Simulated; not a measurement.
The nobelium ion No+, 101 electrons, occupied as [Rn] 5f14 7s1.

All-electron calculation, Dirac Kohn-Sham, PBE, spin-unpolarised, spherical densities, point nucleus. Program: a radial shooting solver on a logarithmic mesh with Libxc functionals.

Energy parts (hartree):
part                       energy
total                 -36811.8120
kinetic                48536.4048
electron-nucleus      -98258.8269
Hartree                13494.6743
exchange-correlation    -584.0642

Orbitals (lengths in bohr, moments of r in powers of bohr):
| orbital | occ. | eigenvalue (hartree) | <r^4> | <r> | <1/r> | small-component weight |
|---|---|---|---|---|---|---|
| 1s1/2 | 2 | -5512.624 | 1.095e-07 | 0.01157 | 151.4 | 1.64e-01 |
| 2s1/2 | 2 | -1072.455 | 0.00001404 | 0.04770 | 39.23 | 3.95e-02 |
| 2p1/2 | 2 | -1036.583 | 7.768e-06 | 0.03802 | 38.99 | 3.96e-02 |
| 2p3/2 | 4 | -797.7165 | 0.00001799 | 0.04974 | 25.71 | 3.18e-02 |
| 3s1/2 | 2 | -279.2736 | 0.0005001 | 0.1251 | 14.02 | 1.37e-02 |
| 3p1/2 | 2 | -263.1437 | 0.0004166 | 0.1168 | 13.87 | 1.37e-02 |
| 3p3/2 | 4 | -206.6197 | 0.0007651 | 0.1377 | 10.34 | 1.14e-02 |
| 3d3/2 | 4 | -182.5124 | 0.0004709 | 0.1180 | 10.24 | 1.13e-02 |
| 3d5/2 | 6 | -171.8567 | 0.0005552 | 0.1240 | 9.621 | 1.07e-02 |
| 4s1/2 | 2 | -75.29340 | 0.009672 | 0.2695 | 5.998 | 5.18e-03 |
| 4p1/2 | 2 | -67.84614 | 0.009615 | 0.2665 | 5.870 | 5.07e-03 |
| 4p3/2 | 4 | -52.36517 | 0.01641 | 0.3060 | 4.662 | 4.18e-03 |
| 4d3/2 | 4 | -40.99024 | 0.01623 | 0.2991 | 4.491 | 3.96e-03 |
| 4d5/2 | 6 | -38.28278 | 0.01863 | 0.3103 | 4.271 | 3.76e-03 |
| 4f5/2 | 6 | -23.29331 | 0.01690 | 0.2921 | 4.038 | 3.42e-03 |
| 4f7/2 | 8 | -22.53235 | 0.01804 | 0.2974 | 3.956 | 3.34e-03 |
| 5s1/2 | 2 | -17.56610 | 0.1547 | 0.5454 | 2.728 | 1.83e-03 |
| 5p1/2 | 2 | -14.47250 | 0.1778 | 0.5611 | 2.609 | 1.72e-03 |
| 5p3/2 | 4 | -10.39810 | 0.3087 | 0.6439 | 2.142 | 1.37e-03 |
| 5d3/2 | 4 | -5.96962 | 0.4678 | 0.7009 | 1.923 | 1.14e-03 |
| 5d5/2 | 6 | -5.37383 | 0.5497 | 0.7290 | 1.833 | 1.07e-03 |
| 5f5/2 | 6 | -0.51131 | 4.147 | 1.036 | 1.303 | 5.83e-04 |
| 5f7/2 | 8 | -0.42557 | 5.353 | 1.081 | 1.255 | 5.47e-04 |
| 6s1/2 | 2 | -2.59539 | 3.865 | 1.207 | 1.123 | 4.37e-04 |
| 6p1/2 | 2 | -1.67733 | 6.374 | 1.348 | 0.9920 | 3.47e-04 |
| 6p3/2 | 4 | -1.06953 | 14.74 | 1.647 | 0.7831 | 2.27e-04 |
| 7s1/2 | 1 | -0.36061 | 261.5 | 3.411 | 0.3669 | 4.88e-05 |

The highest occupied level is 7s1/2 at -9.813 eV. Summed over all electrons, <r^2> = 65.17 bohr^2, which gives a Langevin (diamagnetic) susceptibility term of -51.6 x 10^-6 cm^3/mol. For comparison, the ionisation energy in NIST's Atomic Spectra Database is 12.93 eV (theoretical). In exact Kohn-Sham theory the highest level is minus the ionisation energy, but local and semilocal functionals leave it too shallow, through self-interaction and a potential that decays too fast; potentials with the right tail come closer.

Beside tabulated values, note that spin-unpolarised runs miss the spin-polarisation part of the exchange energy of open shells.

The calculation behind this took 0.22 s (wall time) on one thread (processor not recorded).
